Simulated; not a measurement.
Pulling on the C2–H3 bond in CH6BeGe (SMILES [CH3][Be][GeH3]) (multiplicity 1 held, fragments rigid). Energies count from the point at 1.095 Å.
Geometry at that point (charge 0, multiplicity 1):
```xyz
9

Be    -0.184     1.049    -0.755
C     -0.419     2.393    -1.721
H     -1.227     3.031    -1.346
H     -0.683     2.118    -2.748
H      0.478     3.018    -1.780
Ge     0.126    -0.721     0.519
H      0.981    -1.818    -0.158
H      0.848    -0.399     1.848
H     -1.192    -1.420     0.925
```

R- and RO- levels are restricted; in cc, def2 and unpolarised 6-31G sets they are followed outwards from rest. U- levels take the lowest unrestricted solution at each point, which mixes spins at long bonds. Active spaces are followed from a long bond inwards. Levels need not reach the same state.

Cores are frozen in the correlated methods. Filled d and f shells under p-block atoms count as core.

Codes used: unnamed code (Gaussian orbitals). Values without a source in brackets are computed.

```json
[
 {"level": "R-HF/cc-pVDZ", "energy at R = 3.506 Å (kJ/mol)": "747.9"},
 {"level": "U-SCS-MP2/cc-pVDZ", "energy at R = 3.506 Å (kJ/mol)": "450.0"},
 {"level": "R-CCSD/cc-pVDZ", "energy at R = 3.506 Å (kJ/mol)": "495.6"},
 {"level": "U-CCSD(T)/cc-pVDZ", "energy at R = 3.506 Å (kJ/mol)": "448.1"},
 {"level": "CASSCF(2,2)/cc-pVDZ", "energy at R = 3.506 Å (kJ/mol)": "?"},
 {"level": "SC-NEVPT2 on CASSCF(2,2)/cc-pVDZ", "energy at R = 3.506 Å (kJ/mol)": "440.8"},
 {"level": "FIC-NEVPT4(SD) on CASSCF(2,2)/cc-pVDZ", "energy at R = 3.506 Å (kJ/mol)": "443.5"},
 {"level": "FIC-MRCISD on CASSCF(2,2)/cc-pVDZ", "energy at R = 3.506 Å (kJ/mol)": "439.2"},
 {"level": "FIC-MRCISD+Q on CASSCF(2,2)/cc-pVDZ", "energy at R = 3.506 Å (kJ/mol)": "444.2"}
]
```

At this nearly broken bond restricted coupled cluster ends too high (R-CCSD 495.6 kJ/mol, against 444.2 from FIC-MRCISD+Q), which is a failure of the method on a closed-shell reference and not the bond's true energy.

Problem. Complete the blanks.

Solution. 
- CASSCF(2,2)/cc-pVDZ, energy at R = 3.506 Å (kJ/mol): 401.7

Doubts at one or more of the structures used: a restricted determinant that unrestricted orbitals would lower (R-HF/cc-pVDZ, R-CCSD/cc-pVDZ); a spin-contaminated determinant (U-SCS-MP2/cc-pVDZ, U-CCSD(T)/cc-pVDZ); other coupled-cluster roots lie near (R-CCSD/cc-pVDZ); T1 above 0.05 (R-CCSD/cc-pVDZ).

The program is a code for electronic structure.
